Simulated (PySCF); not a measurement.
PySCF job for 1-chloro-1-methylcyclopropane (C4H7Cl), SMILES CC1(Cl)CC1, PBE/def2-TZVP. Geometry optimised at PBE0-D3(BJ)/def2-SVP.

```python
import numpy as np
from pyscf import gto, scf, dft, lo
from pyscf.data import radii
from pyscf.prop.polarizability import rks as pol

mol = gto.M(
    atom='''
    C     1.64752458    0.49724085    0.00000000
    C     0.16625132    0.25097506   -0.00000000
    Cl   -0.22635495   -1.48353791    0.00000000
    C    -0.76851262    1.14205617   -0.75318351
    C    -0.76851263    1.14205617    0.75318351
    H     2.11617957    0.05607720   -0.89229557
    H     1.85028543    1.57885645   -0.00000000
    H     2.11617956    0.05607720    0.89229558
    H    -1.61347318    0.67157797   -1.26072998
    H    -0.33408400    1.99600409   -1.28135558
    H    -1.61347318    0.67157797    1.26072998
    H    -0.33408400    1.99600410    1.28135558
    ''',
    basis='def2-TZVP',
    charge=0,
    spin=0,
    symmetry=True,
    max_memory=1600,
    verbose=4,
)
mf = dft.RKS(mol, xc='pbe').density_fit(auxbasis='def2-universal-jkfit')
mf.grids.level = 3
mf.conv_tol = 1e-10
mf.max_cycle = 100
mf.kernel()
mf.analyze()

# [left out here: the lines that compute and print the populations, bond orders and multipoles]
```

Output:

```
PySCF version 2.14.0

[INPUT] verbose = 4
[INPUT] num. atoms = 12
[INPUT] num. electrons = 48
[INPUT] charge = 0
[INPUT] spin (= nelec alpha-beta = 2S) = 0
[INPUT] symmetry True subgroup None
[INPUT] Mole.unit = angstrom
[INPUT] Symbol           X                Y                Z      unit          X                Y                Z       unit  Magmom
[INPUT]  1 C      1.647524580000   0.497240850000   0.000000000000 AA    3.113370239689   0.939649024446   0.000000000000 Bohr   0.0
[INPUT]  2 C      0.166251320000   0.250975060000   0.000000000000 AA    0.314169462647   0.474274127496   0.000000000000 Bohr   0.0
[INPUT]  3 Cl    -0.226354950000  -1.483537910000   0.000000000000 AA   -0.427748862440  -2.803480345310   0.000000000000 Bohr   0.0
[INPUT]  4 C     -0.768512620000   1.142056170000  -0.753183510000 AA   -1.452278375072   2.158173380170  -1.423310555439 Bohr   0.0
[INPUT]  5 C     -0.768512630000   1.142056170000   0.753183510000 AA   -1.452278393969   2.158173380170   1.423310555439 Bohr   0.0
[INPUT]  6 H      2.116179570000   0.056077200000  -0.892295570000 AA    3.998999817700   0.105970549832  -1.686194249463 Bohr   0.0
[INPUT]  7 H      1.850285430000   1.578856450000   0.000000000000 AA    3.496532714973   2.983606280503   0.000000000000 Bohr   0.0
[INPUT]  8 H      2.116179560000   0.056077200000   0.892295580000 AA    3.998999798803   0.105970549832   1.686194268360 Bohr   0.0
[INPUT]  9 H     -1.613473180000   0.671577970000  -1.260729980000 AA   -3.049022419531   1.269098434591  -2.382434379228 Bohr   0.0
[INPUT] 10 H     -0.334084000000   1.996004090000  -1.281355580000 AA   -0.631327262599   3.771901073612  -2.421411114383 Bohr   0.0
[INPUT] 11 H     -1.613473180000   0.671577970000   1.260729980000 AA   -3.049022419531   1.269098434591   2.382434379228 Bohr   0.0
[INPUT] 12 H     -0.334084000000   1.996004100000   1.281355580000 AA   -0.631327262599   3.771901092509   2.421411114383 Bohr   0.0

nuclear repulsion = 224.410504992466
point group symmetry = Cs
symmetry origin: [-1.96846470e-09  3.93692995e-10  3.93692939e-10]
symmetry axis x: [ 1.00000000e+00 -2.06248143e-09 -1.20449816e-09]
symmetry axis y: [-2.06248143e-09 -1.00000000e+00 -2.60025140e-10]
symmetry axis z: [ 1.20449816e-09 -2.60025015e-10  1.00000000e+00]
num. orbitals of irrep A' = 121
num. orbitals of irrep A" = 82
number of shells = 85
number of NR pGTOs = 303
number of NR cGTOs = 203
basis = def2-TZVP
ecp = {}


[settings echo left out]
init E= -616.800516066342
HOMO (A") = -0.30233187327276  LUMO (A') = -0.0618695307548087  gap/eV = 6.54331
cycle= 1 E= -616.411186094842  delta_E= 0.389  |g|= 0.491  |ddm|= 2.53
HOMO (A") = -0.174549858352851  LUMO (A') = 0.0253907583533663  gap/eV = 5.44066
cycle= 2 E= -616.340665683302  delta_E= 0.0705  |g|= 0.714  |ddm|= 1.14
HOMO (A") = -0.228110668367195  LUMO (A') = -0.0111601925973481  gap/eV = 5.90352
cycle= 3 E= -616.473667538195  delta_E= -0.133  |g|= 0.0809  |ddm|= 0.687
HOMO (A") = -0.232250799504705  LUMO (A') = -0.0131683356638064  gap/eV = 5.96154
cycle= 4 E= -616.474768538933  delta_E= -0.0011  |g|= 0.0539  |ddm|= 0.139
HOMO (A") = -0.233242795156897  LUMO (A') = -0.0143416408436821  gap/eV = 5.95660
cycle= 5 E= -616.475412474694  delta_E= -0.000644  |g|= 0.0109  |ddm|= 0.046
HOMO (A") = -0.232045077277556  LUMO (A') = -0.013025153568659  gap/eV = 5.95984
cycle= 6 E= -616.475438828515  delta_E= -2.64e-05  |g|= 0.00358  |ddm|= 0.0137
HOMO (A") = -0.232188159088338  LUMO (A') = -0.0132419805468906  gap/eV = 5.95783
cycle= 7 E= -616.475441679642  delta_E= -2.85e-06  |g|= 0.00089  |ddm|= 0.00313
HOMO (A") = -0.23223483791978  LUMO (A') = -0.0132757375160182  gap/eV = 5.95818
cycle= 8 E= -616.475441861197  delta_E= -1.82e-07  |g|= 0.000214  |ddm|= 0.000882
HOMO (A") = -0.232219861735455  LUMO (A') = -0.0132644919885756  gap/eV = 5.95808
cycle= 9 E= -616.475441872113  delta_E= -1.09e-08  |g|= 3.92e-05  |ddm|= 0.000305
HOMO (A") = -0.232222482408458  LUMO (A') = -0.0132666884330632  gap/eV = 5.95809
cycle= 10 E= -616.475441872446  delta_E= -3.34e-10  |g|= 1.17e-05  |ddm|= 5.69e-05
HOMO (A") = -0.232223252053444  LUMO (A') = -0.0132673092371327  gap/eV = 5.95809
cycle= 11 E= -616.475441872482  delta_E= -3.55e-11  |g|= 3.8e-06  |ddm|= 1.9e-05
HOMO (A") = -0.232222439612203  LUMO (A') = -0.0132666948287152  gap/eV = 5.95809
Extra cycle  E= -616.47544187248  delta_E= 2.05e-12  |g|= 5.15e-06  |ddm|= 9.66e-06
converged SCF energy = -616.47544187248
**** SCF Summaries ****
Total Energy =                        -616.475441872479905
Nuclear Repulsion Energy =             224.410504992465576
One-electron Energy =                -1290.661469680184155
Two-electron Energy =                  449.775522815238674
Two-electron Coulomb Energy =          501.955683382231086
DFT Exchange-Correlation Energy =      -52.180160566992441
HOMO-LUMO gap [eV] =                     5.958089292600081
Wave-function symmetry = A'
occupancy for each irrep:     A'   A"
                              17    7
[...]
pop of  1 C 3px           0.00263
pop of  1 C 3py           0.00360
pop of  1 C 3pz           0.00210
pop of  1 C 4px           0.00038
pop of  1 C 4py           0.00076
pop of  1 C 4pz           0.00019
pop of  1 C 3dxy          0.00340
pop of  1 C 3dyz          0.00167
pop of  1 C 3dz^2         0.00221
pop of  1 C 3dxz          0.00092
pop of  1 C 3dx2-y2       0.00114
pop of  1 C 4dxy          0.00018
pop of  1 C 4dyz          0.00019
pop of  1 C 4dz^2         0.00013
pop of  1 C 4dxz          0.00023
pop of  1 C 4dx2-y2       0.00040
pop of  1 C 4f-3          0.00079
pop of  1 C 4f-2          0.00007
pop of  1 C 4f-1          0.00056
pop of  1 C 4f+0          0.00033
pop of  1 C 4f+1          0.00040
pop of  1 C 4f+2          0.00003
pop of  1 C 4f+3          0.00061
pop of  2 Cl 1s           1.99999
pop of  2 Cl 2s           1.99963
pop of  2 Cl 3s           1.88123
pop of  2 Cl 4s           0.00269
pop of  2 Cl 5s           0.00022
pop of  2 Cl 2px          1.99990
pop of  2 Cl 2py          1.99986
pop of  2 Cl 2pz          1.99990
pop of  2 Cl 3px          1.93678
pop of  2 Cl 3py          1.30107
pop of  2 Cl 3pz          1.97107
pop of  2 Cl 4px          0.00246
pop of  2 Cl 4py          0.00356
pop of  2 Cl 4pz          0.00186
pop of  2 Cl 5px          0.00015
pop of  2 Cl 5py          0.00033
pop of  2 Cl 5pz          0.00013
pop of  2 Cl 6px          0.00017
pop of  2 Cl 6py          0.00004
pop of  2 Cl 6pz          0.00013
pop of  2 Cl 3dxy         0.00299
pop of  2 Cl 3dyz         0.00414
pop of  2 Cl 3dz^2        0.00222
pop of  2 Cl 3dxz         0.00023
pop of  2 Cl 3dx2-y2      0.00551
pop of  2 Cl 4dxy         0.00035
pop of  2 Cl 4dyz         0.00010
pop of  2 Cl 4dz^2        0.00001
pop of  2 Cl 4dxz         0.00003
pop of  2 Cl 4dx2-y2      0.00010
pop of  2 Cl 4f-3         0.00025
pop of  2 Cl 4f-2         0.00004
pop of  2 Cl 4f-1         0.00022
pop of  2 Cl 4f+0         0.00009
pop of  2 Cl 4f+1         0.00003
pop of  2 Cl 4f+2         0.00011
pop of  2 Cl 4f+3         0.00023
pop of  3 C 1s            1.99985
pop of  3 C 2s            1.00016
pop of  3 C 3s            0.00258
pop of  3 C 4s            0.00101
pop of  3 C 5s            0.00009
pop of  3 C 2px           1.11015
pop of  3 C 2py           1.10999
pop of  3 C 2pz           1.00151
pop of  3 C 3px           0.00248
pop of  3 C 3py           0.00268
pop of  3 C 3pz           0.00416
pop of  3 C 4px           0.00041
pop of  3 C 4py           0.00040
pop of  3 C 4pz           0.00031
pop of  3 C 3dxy          0.00190
pop of  3 C 3dyz          0.00117
pop of  3 C 3dz^2         0.00225
pop of  3 C 3dxz          0.00129
pop of  3 C 3dx2-y2       0.00028
pop of  3 C 4dxy          0.00021
pop of  3 C 4dyz          0.00027
pop of  3 C 4dz^2         0.00019
pop of  3 C 4dxz          0.00026
pop of  3 C 4dx2-y2       0.00026
pop of  3 C 4f-3          0.00026
pop of  3 C 4f-2          0.00075
pop of  3 C 4f-1          0.00020
pop of  3 C 4f+0          0.00042
pop of  3 C 4f+1          0.00020
pop of  3 C 4f+2          0.00032
pop of  3 C 4f+3          0.00019
pop of  4 C 1s            1.99985
pop of  4 C 2s            1.00016
pop of  4 C 3s            0.00258
pop of  4 C 4s            0.00101
pop of  4 C 5s            0.00009
pop of  4 C 2px           1.11015
pop of  4 C 2py           1.10999
pop of  4 C 2pz           1.00151
pop of  4 C 3px           0.00248
pop of  4 C 3py           0.00268
pop of  4 C 3pz           0.00416
pop of  4 C 4px           0.00041
pop of  4 C 4py           0.00040
pop of  4 C 4pz           0.00031
pop of  4 C 3dxy          0.00190
pop of  4 C 3dyz          0.00117
pop of  4 C 3dz^2         0.00225
pop of  4 C 3dxz          0.00129
pop of  4 C 3dx2-y2       0.00028
pop of  4 C 4dxy          0.00021
pop of  4 C 4dyz          0.00027
pop of  4 C 4dz^2         0.00019
pop of  4 C 4dxz          0.00026
pop of  4 C 4dx2-y2       0.00026
pop of  4 C 4f-3          0.00026
pop of  4 C 4f-2          0.00075
pop of  4 C 4f-1          0.00020
pop of  4 C 4f+0          0.00042
pop of  4 C 4f+1          0.00020
pop of  4 C 4f+2          0.00032
pop of  4 C 4f+3          0.00019
pop of  5 H 1s            0.86679
pop of  5 H 2s            0.00423
pop of  5 H 3s            0.00262
pop of  5 H 2px           0.00016
pop of  5 H 2py           0.00015
pop of  5 H 2pz           0.00038
pop of  6 H 1s            0.87355
pop of  6 H 2s            0.00345
pop of  6 H 3s            0.00236
pop of  6 H 2px           0.00011
pop of  6 H 2py           0.00058
pop of  6 H 2pz           0.00006
pop of  7 H 1s            0.86679
pop of  7 H 2s            0.00423
pop of  7 H 3s            0.00262
pop of  7 H 2px           0.00016
pop of  7 H 2py           0.00015
pop of  7 H 2pz           0.00038
pop of  8 H 1s            0.85638
pop of  8 H 2s            0.00476
pop of  8 H 3s            0.00279
pop of  8 H 2px           0.00042
pop of  8 H 2py           0.00025
pop of  8 H 2pz           0.00029
pop of  9 H 1s            0.86775
pop of  9 H 2s            0.00411
pop of  9 H 3s            0.00257
pop of  9 H 2px           0.00023
pop of  9 H 2py           0.00043
pop of  9 H 2pz           0.00032
pop of  10 H 1s           0.85638
pop of  10 H 2s           0.00476
pop of  10 H 3s           0.00279
pop of  10 H 2px          0.00042
pop of  10 H 2py          0.00025
pop of  10 H 2pz          0.00029
pop of  11 H 1s           0.86775
pop of  11 H 2s           0.00411
pop of  11 H 3s           0.00257
pop of  11 H 2px          0.00023
pop of  11 H 2py          0.00043
pop of  11 H 2pz          0.00032
 [note: PySCF takes these on meta-Lowdin orbitals]
 ** Mulliken atomic charges  **
charge of    0C =     -0.34498
charge of    1C =      0.06459
charge of    2Cl =     -0.11781
charge of    3C =     -0.24622
charge of    4C =     -0.24622
charge of    5H =      0.12568
charge of    6H =      0.11988
charge of    7H =      0.12568
charge of    8H =      0.13510
charge of    9H =      0.12459
charge of   10H =      0.13510
charge of   11H =      0.12459
Dipole moment(X, Y, Z, Debye):  0.37802,  1.84943,  0.00000
Mulliken charges [-0.3525  0.1811 -0.1589 -0.2537 -0.2537  0.1251  0.1112  0.1251  0.1253
  0.1129  0.1253  0.1129] spin [0. 0. 0. 0. 0. 0. 0. 0. 0. 0. 0. 0.]
lowdin charges [-0.2936 -0.5378  0.3387 -0.2244 -0.2244  0.1306  0.1329  0.1306  0.1377
  0.1361  0.1377  0.1361] spin [0. 0. 0. 0. 0. 0. 0. 0. 0. 0. 0. 0.]
meta_lowdin charges [-0.345   0.0646 -0.1178 -0.2462 -0.2462  0.1257  0.1199  0.1257  0.1351
  0.1246  0.1351  0.1246] spin [0. 0. 0. 0. 0. 0. 0. 0. 0. 0. 0. 0.]
IAO charges [-0.4292  0.0359 -0.0983 -0.3019 -0.3019  0.1556  0.1478  0.1556  0.1651
  0.1532  0.1651  0.1532] spin [0. 0. 0. 0. 0. 0. 0. 0. 0. 0. 0. 0.]
bond order C1-C2: Mayer 0.985, Wiberg (Lowdin) 1.271
bond order C1-Cl3: Mayer -0.009, Wiberg (Lowdin) 0.143
bond order C2-Cl3: Mayer 1.014, Wiberg (Lowdin) 1.548
bond order C1-C4: Mayer 0.019, Wiberg (Lowdin) 0.135
bond order C2-C4: Mayer 0.960, Wiberg (Lowdin) 1.228
bond order Cl3-C4: Mayer 0.028, Wiberg (Lowdin) 0.130
bond order C1-C5: Mayer 0.019, Wiberg (Lowdin) 0.135
bond order C2-C5: Mayer 0.960, Wiberg (Lowdin) 1.228
bond order Cl3-C5: Mayer 0.028, Wiberg (Lowdin) 0.130
bond order C4-C5: Mayer 0.993, Wiberg (Lowdin) 1.277
bond order C1-H6: Mayer 0.964, Wiberg (Lowdin) 0.893
bond order C1-H7: Mayer 0.946, Wiberg (Lowdin) 0.880
bond order C1-H8: Mayer 0.964, Wiberg (Lowdin) 0.893
bond order C4-H9: Mayer 0.945, Wiberg (Lowdin) 0.862
bond order C4-H10: Mayer 0.944, Wiberg (Lowdin) 0.862
bond order C5-H11: Mayer 0.945, Wiberg (Lowdin) 0.862
bond order C5-H12: Mayer 0.944, Wiberg (Lowdin) 0.862
dipole / D [0.378  1.8494 0.    ] traceless quadrupole (Buckingham) / D A [[ 1.3514  1.0107  0.    ]
 [ 1.0107 -1.1691  0.    ]
 [ 0.      0.     -0.1822]]
ESP charges [-0.6949  0.3039 -0.1663 -0.3287 -0.3287  0.1948  0.2148  0.1948  0.1487
  0.1565  0.1487  0.1565]
Isotropic polarizability 60.0449402914
Polarizability anisotropy 11.4712639026
```

The calculation finished and met its thresholds.

Cost: roughly 2.0 core-minutes.
